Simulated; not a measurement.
Results of a calculation; reference values are marked as such.
Cm XCVI, configuration 1s1 (the NIST ground configuration). Level of theory: scalar-relativistic Kohn-Sham, BLYP, spin-polarised, spherical densities, finite nucleus; open shells are filled with parallel spins first (spin-orbit coupling, left out, can overturn this in heavy ions); Fermi nuclear charge, rms radius 5.8153 fm (a radial shooting solver on a logarithmic mesh with Libxc functionals).

Normalised radial functions P(r) = r R(r), r in bohr:

r	1s up	2s up	2p up
0.0005213	2.2370	0.9250	0.0182
0.0006898	2.6970	1.1108	0.0284
0.0009054	3.2153	1.3173	0.0436
0.001198	3.8245	1.5550	0.0679
0.001585	4.5059	1.8125	0.1056
0.002081	5.2222	2.0693	0.1618
0.002753	5.9833	2.3178	0.2501
0.003642	6.7131	2.5123	0.3842
0.004781	7.3113	2.5951	0.5778
0.006326	7.7020	2.4948	0.8677
0.00837	7.7340	2.1138	1.2775
0.01099	7.3096	1.3897	1.8113
0.01454	6.3533	0.2366	2.4982
0.01923	4.9474	-1.2643	3.2698
0.02525	3.3772	-2.8242	3.9689
0.0334	1.8880	-4.1107	4.4134
0.0442	0.8200	-4.5856	4.3261
0.05801	0.2652	-4.0324	3.6146
0.07676	0.0538	-2.6932	2.4145
0.1016	0.0061	-1.2844	1.2028
0.1333	0.0004	-0.4151	0.4218
0.1764	0.0000	-0.0751	0.0866

1s up: eigenvalue -145314 eV, 0 radial nodes, <r> = 0.0127 bohr, 90 % of the charge inside 0.0236 bohr. 2s up (empty): eigenvalue -37484 eV, 1 radial node at r = 0.0153 bohr, <r> = 0.0512 bohr, 90 % of the charge inside 0.0797 bohr. 2p up (empty): eigenvalue -33199 eV, 0 radial nodes, <r> = 0.0474 bohr, 90 % of the charge inside 0.0771 bohr.

Run time: the run behind this took 0.03 s on one thread (processor not recorded).
